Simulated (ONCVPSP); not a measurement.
## Configuration tests for californium (Cf) (ONCV)

* Element: californium
* Generator: ONCVPSP 4.0.1
* Type: optimised norm-conserving Vanderbilt (ONCV)
* Functional: PBE
* Relativity: scalar-relativistic
* Frozen core: [Xe] 4f14 5d10
* Valence charge: 20
* Reference configuration: 5f10 6s2 6p6 7s1 (charge +1)
* Partial waves: 6s+7s: rc 2.10 bohr, ncon 3, nbas 6, qcut 4.6 1/bohr, 2 projectors; 6p: rc 1.55 bohr, ncon 3, nbas 8, qcut 5.3 1/bohr, 2 projectors, debl 2.5 Ha; d scattering state at 0.17 Ha: rc 2.00 bohr, ncon 4, nbas 8, qcut 4 1/bohr, 2 projectors, debl 1.7 Ha; 5f: rc 1.40 bohr, ncon 4, nbas 9, qcut 10.8 1/bohr, local
* Local potential: the f channel
* Core correction: Teter function, fcfact 5, rcfact 1.75

In the d channel the program set the typed energies aside and used 0.050, 1.750 Ha.

Energies are relative to the spin-unpolarised reference configuration 5f10 6s2 6p6 7s1; without spin polarisation the order of configurations can differ from experiment.

```csv
valence configuration,charge,ΔE all-electron (eV),error AE − PS (meV)
5f10 6s2 6p6 7s0,+2,12.329,-16
5f9 6s2 6p6 7s0,+3,37.822,-51
```

(1) What are ΔE and the potential's error for 5f10 6s2 6p6 7s2?

(2) What are ΔE and the potential's error for 5f10 6s2 6p6 7s0 7p2?

Levels in the configuration 5f10 6s2 6p6 7s0 7p2:

```tsv
level	all-electron (eV)	pseudo (eV)
5f	-7.474	-7.496
6s	-59.791	-59.804
6p	-27.594	-27.584
7p	-2.269	-2.268
```

Note: ghosts flagged at negative energy: s at -169.8 eV; GHOST(+) flagged for p at 13.8 eV, d at 92.3 eV. A true bound ghost makes a file unfit for plane-wave use.

Answers

(1) ΔE = -6.594 eV all-electron; the error (AE − PS) is +3.0 meV.

(2) ΔE = 0.208 eV all-electron; the error (AE − PS) is -5.8 meV.

Time and hardware: the ONCVPSP run behind this took 5.6 s (wall time) on one thread (processor not recorded).
